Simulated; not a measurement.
Results of a calculation; reference values are marked as such.
Ionisation of the francium ion Fr3+, [Hg] 6p4, to Fr4+, [Hg] 6p3, under several functionals. Dirac Kohn-Sham, spin-unpolarised, spherical densities, finite nucleus; open shells fill j = l - 1/2 first; a radial shooting solver on a logarithmic mesh with Libxc functionals.

functional	E(Fr3+) (hartree)	Exc (hartree)	IE (eV)	-e(HOMO) (eV)	<r> HOMO (bohr)	IE error (eV)
LDA (Slater exchange, Perdew-Zunger correlation)	-24303.8027	-419.3190	40.403	35.296	2.140	+1.303
exchange-only B88	-24312.9267	-428.5259	39.040	33.954	2.156	-0.060
LDA (Slater exchange, VWN5 correlation)	-24303.8271	-419.3433	40.405	35.297	2.139	+1.305
HCTH/407	-24329.4314	-445.4590	40.364	35.280	2.132	+1.264
BLYP	-24317.5718	-433.1973	39.989	34.885	2.150	+0.889
LDA (Slater exchange, Perdew-Wang correlation)	-24303.7916	-419.3075	40.401	35.293	2.140	+1.301
XLYP	-24318.7901	-434.4258	40.007	34.903	2.153	+0.907
Wu-Cohen GGA	-24314.9010	-430.5162	40.191	35.104	2.137	+1.091
BP86	-24318.9382	-434.5858	40.262	35.175	2.138	+1.162

NIST Atomic Spectra Database: 39 eV (theoretical). Closest: exchange-only B88. The Delta-SCF values span 1.36 eV, the total energies 25.64 hartree. The highest occupied level is 6p3/2. Spin polarisation and multiplet splitting are left out, so open shells lie too high by an amount that depends on their filling.

Beside tabulated values, note that spin-unpolarised runs miss the spin-polarisation part of the exchange energy of open shells.

Time and hardware: 18 timed runs behind this took 0.12 to 0.15 s of wall time each (median 0.13 s), on one thread (processor not recorded).
